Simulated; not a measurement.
N, configuration [He] 2s1.75 2p3.25 (fractional occupations, a model configuration). All-electron calculation, scalar-relativistic Kohn-Sham, PBEsol, spin-unpolarised, spherical densities, finite nucleus; Fermi nuclear charge, rms radius 2.5582 fm. Program: a radial shooting solver on a logarithmic mesh with Libxc functionals.

Local quantities along the radius. ELF = 1/(1 + alpha^2) is the electron localisation function; alpha = (tau - tau_W)/tau_unif compares the Pauli kinetic energy density with that of the uniform gas; s = |grad rho|/(2 (3 pi^2)^(1/3) rho^(4/3)) is the reduced gradient. tau is taken from the large components.

r (bohr),ELF,alpha,s
0.01504,1.000,0.002613,0.4161
0.01852,1.000,0.002790,0.4217
0.02298,1.000,0.003037,0.4294
0.0283,1.000,0.003363,0.4391
0.03512,1.000,0.003837,0.4520
0.04324,1.000,0.004495,0.4680
0.05367,1.000,0.005517,0.4894
0.06607,1.000,0.007053,0.5162
0.08201,1.000,0.009690,0.5526
0.101,1.000,0.01418,0.5989
0.1253,0.999,0.02316,0.6633
0.1543,0.998,0.04154,0.7473
0.1915,0.992,0.08739,0.8658
0.2358,0.959,0.2069,1.016
0.2926,0.749,0.5786,1.194
0.3602,0.288,1.571,1.281
0.4471,0.095,3.083,1.024
0.5505,0.121,2.694,0.5403
0.6832,0.374,1.294,0.3385
0.8412,0.681,0.6838,0.3986
1.044,0.806,0.4914,0.5401
1.285,0.825,0.4598,0.7087
1.595,0.788,0.5183,0.9339
1.964,0.684,0.6795,1.240
2.438,0.479,1.042,1.726
3.001,0.240,1.781,2.480
3.725,0.077,3.467,3.829
4.586,0.018,7.323,6.311
5.692,0.003,18.64,11.92

On this mesh the ELF has minima near r = 0.50 bohr, which separate the shells, and maxima near 1.3 (0.83).

Run time: the calculation behind this took 0.04 s of wall time on one thread of Arm Neoverse V2. The host was shared with other jobs.
